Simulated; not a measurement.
Calculated with an electronic-structure code (gas phase, PBE0-D4/def2-TZVP geometries, no zero-point term in ΔE). CCSD(T)/CBS adds triple-zeta CCSD(T) − MP2 to the extrapolated MP2 energy (def2 sets, frozen cores). DFT in def2-TZVPP. For Ge outer-core shells are correlated without core-valence functions, which leaves a few kJ/mol of doubt a bond. Scalar relativity is left out up to krypton.

Consider the ligand exchange at a Ge–C bond: `FC(F)=[CH][GeH3]` + `BNC` → `B[N](C)[GeH3]` + `C=C(F)F`.

`FC(F)=[CH][GeH3]`:

```xyz
9

F     1.641   -0.991    2.008
C     0.789   -0.322    1.265
F     0.285    0.666    1.974
C     0.480   -0.586    0.013
Ge   -0.793    0.465   -0.998
H     0.981   -1.435   -0.434
H    -2.173    0.430   -0.324
H    -0.322    1.923   -1.103
H    -0.888   -0.150   -2.401
```

`BNC`:

Cartesian coordinates in Å:
```
B -0.793 -0.129 -1.157
N 0.352 -0.010 -0.390
C 0.425 0.101 1.049
H -1.859 -0.146 -0.609
H -0.684 -0.211 -2.346
H 1.250 0.005 -0.847
H -0.584 0.075 1.458
H 0.995 -0.724 1.487
H 0.897 1.039 1.356
```

`B[N](C)[GeH3]`:

Cartesian coordinates in Å:
```
B -0.378 -1.380 -0.840
N -0.108 -0.166 -0.221
C -0.471 1.112 -0.809
Ge 0.749 -0.070 1.429
H -0.052 -2.401 -0.303
H -0.933 -1.384 -1.904
H -0.963 0.949 -1.769
H 0.411 1.740 -0.977
H -1.156 1.670 -0.161
H 2.032 0.763 1.252
H 1.056 -1.493 1.892
H -0.187 0.660 2.410
```

`C=C(F)F`:

```xyz
6

C    -0.163   -0.379   -0.604
C     0.130    0.302    0.481
F    -0.702    1.084    1.131
F     1.298    0.306    1.081
H     0.592   -0.996   -1.067
H    -1.154   -0.317   -1.023
```

| level | ΔE (kJ/mol) |
| --- | --- |
| PBE-D4 | 1.0 |
| ωB97M-V | -2.3 |
| r2SCAN | -0.1 |
| PBE0 | 2.9 |
| CCSD/def2-TZVPP | -6.2 |
| CCSD(T)/def2-TZVPP | -6.7 |
| HF/def2-QZVPP | -5.4 |
| CCSD/CBS(def2) | -5.4 |

**Question.** What does CCSD(T)/CBS give? (Best estimate.)

**Answer.** Computed: -5.9 kJ/mol. The listed levels differ from it by 6.9, 3.6, 5.8, 8.8, -0.3, -0.8, 0.5, 0.5 kJ/mol.

Largest T1 diagnostic among the species: 0.013.

The D4 term adds −4.6 kJ/mol with B3LYP and −2.5 kJ/mol with PBE0; it sums over pairs of atoms, weighted by their polarisabilities, and B3LYP, whose exchange is more repulsive, gets the larger term.

B3LYP here is the variant with VWN-RPA as its local correlation; programs differ in this.

CCSD(T)/CBS has its own doubt, a few kJ/mol and more with outer-core shells, so smaller differences from it don't rank the levels.

Wall-clock times of runs on species here (6 to 12 atoms): PBE-D4/def2-TZVPP single point (4 runs), 0.9 to 3.7 s each on 2 to 4 threads; B97M-V/def2-TZVPP single point (3 runs), 2.5 to 12 s each on 2 to 4 threads; PBE0-D4/def2-TZVP relaxation (4 runs), 4.7 to 32 s each on 2 to 4 threads, plus one NVIDIA H100 GPU for one of the runs; PBE0-D4/def2-TZVP vibrational analysis (3 runs), 28 to 80 s each on 2 to 4 threads, plus one NVIDIA H100 GPU for one of the runs. They ran on various AMD EPYC and Arm Neoverse processors (where recorded). Some hosts and some GPUs were shared, so the times are rough. The program was a development build.
